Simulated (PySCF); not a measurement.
A mixed set of molecules. Theory: PySCF 2.14.0, density-fitted response routines, TDDFT PBE0/def2-SVPD, vertical, gas phase, core orbitals frozen in the response. Geometries: GFN2-xTB; one conformer of each isolated species. Triplets are in the Tamm–Dancoff approximation.

Question: Rank by computed lowest singlet excitation energy, lowest first.
A. `C(CO[Si](F)(F)F)[SiH3]`
B. `CC(=S)c1ncnc(F)n1`
C. `FC(F)(F)[SiH2]C[SiH2]O`
D. `FC([SiH2]OC[SiH3])(F)F`
E. `F[SiH]1C[SiH2]C1`

Answer: B (1.55 eV), D (6.40 eV), E (6.75 eV), C (7.40 eV), A (8.18 eV).

```csv
SMILES,S1 (eV),LUMO (eV),gap (eV),HOMO (eV),α (au),S1 mainly
CC(=S)c1ncnc(F)n1,1.55,-3.67,3.12,-6.79,100.0,H→L (99%)
FC(F)(F)[SiH2]OC[SiH3],6.40,-0.43,7.77,-8.20,83.5,H→L (98%)
F[SiH]1C[SiH2]C1,6.75,-0.05,8.15,-8.19,72.9,H→L (98%)
O[SiH2]C[SiH2]C(F)(F)F,7.40,0.00,8.69,-8.69,82.4,H→L+1 (70%)
F[Si](F)(F)OCC[SiH3],8.18,-0.04,9.40,-9.45,76.6,H-1→L (92%)
```

H and L stand for HOMO and LUMO.

Cost: 5 timed runs behind this (TDDFT PBE0/def2-SVPD; inputs of 12 to 15 atoms) took 19 s to 2.3 min of wall time each (median 1.7 min), on one thread of various AMD EPYC, Arm Neoverse and Intel Xeon processors. The hosts were shared, so the times are rough.
